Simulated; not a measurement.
Relaxation of a periodic cell of 35 atoms, H₂₂CO₁₂ (contents 10 H2O + 1 HCOOH, density as packed 1.03 g/cm³ with natural masses), to a largest force component of 0.3 eV/Å in at most 15 steps.

The calculation used DFT r2SCAN, scalar-relativistic, plane waves, PAW. Settings: accuracy low, cutoff 500 eV, k mesh 1x1x1, fermi-dirac smearing 0.02 eV, no spin polarisation.

```xyz
35
Lattice="7.1335 0.0000 0.0000 0.0000 7.1335 0.0000 0.0000 0.0000 7.1335" Properties=species:S:1:pos:R:3:forces:R:3
O 1.221 6.774 7.021 -0.73 0.21 -1.21
H 0.946 6.562 6.116 -0.19 0.26 0.33
H 1.676 7.625 6.934 -0.19 -0.42 -0.01
O 5.876 4.509 5.145 -0.12 -0.03 -1.51
H 5.666 5.204 4.505 -0.21 -0.26 0.13
H 5.739 3.687 4.652 -0.01 0.13 0.12
O 3.255 6.244 0.901 0.96 -0.40 0.88
H 2.648 6.668 1.525 0.57 -0.16 -0.16
H 3.092 5.297 1.022 -0.38 0.65 0.07
O 1.124 3.807 3.985 -0.56 0.52 -1.03
H 1.300 2.910 3.664 -0.01 0.37 0.06
H 0.205 3.972 3.729 0.68 -0.13 0.04
O 4.267 1.513 5.146 0.08 0.45 0.93
H 4.020 2.165 5.817 0.36 0.03 -0.38
H 4.206 0.664 5.609 0.09 0.28 -0.20
O 6.342 1.178 0.492 -0.48 0.59 0.14
H 6.945 1.827 0.884 -0.33 0.07 -0.31
H 5.658 1.719 0.070 0.39 -0.06 0.11
O 3.295 1.611 2.362 0.44 0.54 -0.27
H 3.504 1.677 3.306 0.02 -0.38 -0.12
H 4.068 1.996 1.923 -0.29 -0.26 0.26
O 5.399 4.845 0.267 0.02 -0.33 1.31
H 5.674 5.635 0.757 -0.36 -0.11 -0.05
H 4.619 4.531 0.747 0.61 0.38 -0.04
O 0.548 1.112 3.331 -0.10 -0.67 -0.18
H 0.630 1.073 2.367 0.11 -0.13 0.42
H 0.275 0.217 3.579 -0.19 0.46 -0.18
O 3.178 6.639 3.916 -0.21 -0.63 0.64
H 3.304 6.326 4.824 -0.35 -0.38 -0.37
H 2.221 6.587 3.781 0.46 -0.06 0.06
O 1.827 3.137 6.114 0.62 -0.59 1.72
C 1.378 3.770 7.219 0.01 -0.07 -0.31
O 1.627 3.443 8.359 -0.32 0.10 -0.98
H 2.373 2.388 6.433 -0.39 0.20 0.03
H 0.756 4.623 6.923 0.00 -0.15 0.07
```

Where does it end, and by what steps?

It did not converge within its limit. Limits of this set-up: coarse k mesh, low accuracy level. After 14 steps the energy has fallen by 6.232 eV; H34 moved furthest, 1.71 Å.

```tsv
step	energy less start (eV)	largest force component (eV/Å)	accepted
0	0.0000	1.720	yes
1	-1.1878	1.276	yes
2	-2.0416	1.908	yes
3	-2.8156	1.776	yes
4	-3.6674	1.783	yes
5	-4.2341	1.384	yes
6	-4.6615	0.897	yes
7	-5.0221	1.485	yes
8	-5.2930	1.245	yes
9	-5.4952	1.003	yes
10	-5.6757	0.795	yes
11	-5.8276	0.644	yes
12	-6.0039	0.511	yes
13	-6.1205	0.591	yes
14	-6.2319	0.933	yes
```

```xyz
35
Lattice="7.1335 0.0000 0.0000 0.0000 7.1335 0.0000 0.0000 0.0000 7.1335" Properties=species:S:1:pos:R:3
O 0.524 6.279 6.768
H 0.517 6.831 5.983
H 1.410 6.387 7.154
O 5.821 4.539 4.578
H 5.203 5.092 4.085
H 5.424 3.658 4.579
O 2.989 6.058 1.068
H 3.268 6.857 1.560
H 2.523 5.520 1.722
O 1.495 4.186 4.316
H 1.561 3.852 3.406
H 0.549 4.410 4.407
O 4.347 1.749 5.065
H 3.628 2.124 5.605
H 4.066 0.815 4.968
O 5.918 2.084 0.598
H 5.808 3.062 0.659
H 5.607 1.861 -0.293
O 3.822 1.396 2.042
H 3.919 1.645 2.977
H 4.695 1.613 1.609
O 5.568 4.756 0.905
H 6.187 5.275 0.362
H 4.701 5.183 0.778
O 0.829 0.654 2.960
H 0.817 1.548 2.569
H 0.251 0.117 2.385
O 3.057 6.546 4.301
H 2.630 5.695 4.518
H 2.352 7.007 3.814
O 2.407 2.319 7.177
C 1.613 3.347 7.503
O 1.365 3.657 8.654
H 2.835 1.993 8.031
H 1.157 3.818 6.612
```

Time of the run: 7.3 min on 1 thread of Arm Neoverse N1, with other jobs on the host, peak memory 0.71 GiB.
